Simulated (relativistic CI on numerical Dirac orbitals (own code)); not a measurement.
Level scheme of Cf LXXI

Calculated at this level of theory: Dirac-Coulomb-Breit CI, KLI orbitals optimised for each configuration, QED by a radiative potential, unscaled Slater integrals (own radial code, finite nucleus).

Configuration list (outside the closed core [Ne]): 3s2 3p6 3d10, 3s2 3p6 3d9 4s, 3s2 3p6 3d9 4p, 3s2 3p6 3d9 4d, 3s2 3p5 3d10 4s, 3s2 3p6 3d9 4f, 3s2 3p6 3d8 4s2, 3s2 3p5 3d10 4p, 3s2 3p6 3d8 4s 4p, 3s2 3p5 3d10 4d, 3s2 3p6 3d9 5s, 3s2 3p6 3d8 4s 4d, 3s2 3p6 3d8 4p2, 3s2 3p5 3d10 4f, 3s 3p6 3d10 4s, 3s2 3p5 3d9 4s2. Levels of other configurations are missing.

```csv
No.,Configuration,Term,J,E (eV),%,Next component (%),Lifetime (s)
1,3s2 3p6 3d10,1S,0,0.00,100,,
2,3s2 3p6 3d9 4s,3D,3,3085.80,100,,
3,3s2 3p6 3d9 4s,1D,2,3088.83,59,41 3D,1.92e-11
4,3s2 3p6 3d9 4p,3P°,2,3248.70,49,35 3D°,1.06e-11
5,3s2 3p6 3d9 4p,3F°,3,3249.99,45,33 1F°,1.05e-11
6,3s2 3p6 3d9 4s,3D,1,3340.63,100,,7.34e-09
7,3s2 3p6 3d9 4s,3D,2,3342.31,59,41 1D,2.49e-11
8,3s2 3p6 3d9 4p,3F°,2,3502.84,75,19 1D°,1.06e-11
9,3s2 3p6 3d9 4p,3D°,1,3508.71,50,32 1P°,2.59e-14
10,3s2 3p6 3d9 4p,3F°,4,3710.90,100,,1.70e-13
11,3s2 3p6 3d9 4p,1D°,2,3713.27,47,40 3P°,1.80e-13
12,3s2 3p6 3d9 4p,1P°,1,3715.00,60,31 3P°,1.60e-14
13,3s2 3p6 3d9 4p,3D°,3,3718.74,71,27 1F°,1.65e-13
14,3s2 3p5 3d10 4s,3P°,2,3909.27,98,1 3s2 3p6 3d9 4p 1D°,1.59e-13
15,3s2 3p5 3d10 4s,1P°,1,3914.59,65,33 3P°,1.06e-14
16,3s2 3p6 3d9 4d,3P,1,3931.15,47,36 3S,1.76e-13
17,3s2 3p6 3d9 4d,3G,4,3939.46,51,40 1G,1.36e-13
18,3s2 3p6 3d9 4d,3D,2,3941.29,50,27 3P,1.46e-13
19,3s2 3p6 3d9 4d,3F,3,3945.65,49,23 1F,1.32e-13
20,3s2 3p6 3d9 4p,3P°,0,3961.52,100,,1.74e-13
21,3s2 3p6 3d9 4p,3F°,3,3967.80,53,40 1F°,1.69e-13
22,3s2 3p6 3d9 4p,3P°,1,3968.38,51,41 3D°,5.28e-14
23,3s2 3p6 3d9 4p,3D°,2,3972.68,53,20 1D°,1.59e-13
24,3s2 3p6 3d9 4d,1P,1,4027.50,56,25 3S,1.05e-12
25,3s2 3p6 3d9 4d,3G,5,4029.99,100,,1.04e-12
26,3s2 3p6 3d9 4d,3D,3,4036.42,61,36 1F,1.02e-12
27,3s2 3p6 3d9 4d,1D,2,4038.43,48,44 3P,7.98e-13
28,3s2 3p6 3d9 4d,3F,4,4039.18,81,19 1G,9.93e-13
29,3s2 3p5 3d10 4p,3D,2,4074.57,49,33 1D,1.43e-13
30,3s2 3p5 3d10 4p,3P,1,4074.84,48,30 3S,1.27e-13
31,3s2 3p6 3d9 4d,3P,0,4076.63,70,30 1S,5.80e-13
32,3s2 3p6 3d9 4d,3G,3,4193.15,83,16 1F,1.35e-13
33,3s2 3p6 3d9 4d,3D,1,4193.41,54,37 1P,1.38e-13
34,3s2 3p6 3d9 4d,3F,2,4202.58,66,29 1D,1.27e-13
35,3s2 3p6 3d9 4d,1S,0,4248.84,68,30 3P,1.09e-13
36,3s2 3p6 3d9 4f,3P°,0,4253.89,100,,1.48e-12
37,3s2 3p6 3d9 4f,3P°,1,4259.54,67,33 3D°,4.61e-13
38,3s2 3p6 3d9 4f,3H°,5,4263.92,52,44 1H°,1.41e-12
39,3s2 3p6 3d9 4f,3D°,2,4267.03,54,27 3F°,1.39e-12
40,3s2 3p6 3d9 4f,3F°,3,4271.48,54,18 3G°,1.37e-12
41,3s2 3p6 3d9 4f,3G°,4,4272.58,51,27 1G°,1.35e-12
42,3s2 3p6 3d9 4d,3P,1,4283.14,51,29 3S,1.03e-12
43,3s2 3p6 3d9 4d,3G,4,4287.14,49,40 1G,1.03e-12
44,3s2 3p6 3d9 4d,3D,2,4290.30,50,24 3P,9.46e-13
45,3s2 3p6 3d9 4f,3H°,6,4290.49,100,,2.59e-12
```

Energies count from the lowest computed level; ° marks odd parity; lifetimes are radiative, by E1, M1, E2, M2 decay to levels of this space only; some are left blank where a channel outside the calculation adds to the decay or the decay crosses a small, uncertain gap.

The mean weight of the leading LS term, summed over parents, in these 45 levels is 65 %, and that of the leading jj configuration (from the same eigenvectors) 99 %, so jj coupling describes them better and the LS labels are nominal.

At this charge energies of transitions that change n are usually good to better than 1 %, and those within a shell (Δn = 0) to a few per cent.

LS names give the leading component of a level, which can be under half, so a name can repeat, a term be missing and a line seem to break the LS rules.

Run time: the run behind this took 1.5 s (wall time) on one thread (processor not recorded).
